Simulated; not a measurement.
Species: neutral tennessine. Configuration: [Rn] 5f14 6d10 7s2 7p5 (a chosen configuration; the ground configuration is not known).

All-electron calculation, scalar-relativistic Kohn-Sham, r2SCAN, spin-unpolarised, spherical densities, finite nucleus; meta-GGA in the generalised Kohn-Sham scheme; Fermi nuclear charge, rms radius 6.13 fm (estimated from 0.836 A^(1/3) + 0.57 fm); hard spherical wall at 8 bohr. Program: a radial shooting solver on a logarithmic mesh with Libxc functionals.

Energy parts (eV):
| part | energy |
|---|---|
| total | -1439365.58 |
| kinetic | 1989576.39 |
| electron-nucleus | -3911244.32 |
| Hartree | 502497.94 |
| exchange-correlation | -20195.58 |

Orbitals (lengths in bohr, moments of r in powers of bohr; r(max) is where P^2 peaks):
| orbital | occ. | eigenvalue (eV) | r(max) |
|---|---|---|---|
| 1s | 2 | -217488.4 | 0.004615 |
| 2s | 2 | -45368.54 | 0.03126 |
| 2p | 6 | -32884.42 | 0.02995 |
| 3s | 2 | -12326.00 | 0.09146 |
| 3p | 6 | -9011.374 | 0.1017 |
| 3d | 10 | -7184.194 | 0.08485 |
| 4s | 2 | -3623.268 | 0.2033 |
| 4p | 6 | -2551.859 | 0.2316 |
| 4d | 10 | -1855.591 | 0.2349 |
| 4f | 14 | -1234.955 | 0.1975 |
| 5s | 2 | -993.3360 | 0.4040 |
| 5p | 6 | -635.1657 | 0.4686 |
| 5d | 10 | -376.3200 | 0.5134 |
| 6s | 2 | -208.4997 | 0.7852 |
| 5f | 14 | -142.0513 | 0.5548 |
| 6p | 6 | -105.1175 | 0.9549 |
| 6d | 10 | -31.9009 | 1.178 |
| 7s | 2 | -25.1865 | 1.679 |
| 7p | 5 | -6.2579 | 2.372 |
| 7d | 0 | 3.5010 | 4.158 |
| 6f | 0 | 7.5371 | 4.806 |

The highest occupied level is 7p at -6.258 eV. The pressure on the wall is 0.157 GPa.

Run time: the run behind this took 0.18 s of wall time on one thread (processor not recorded).
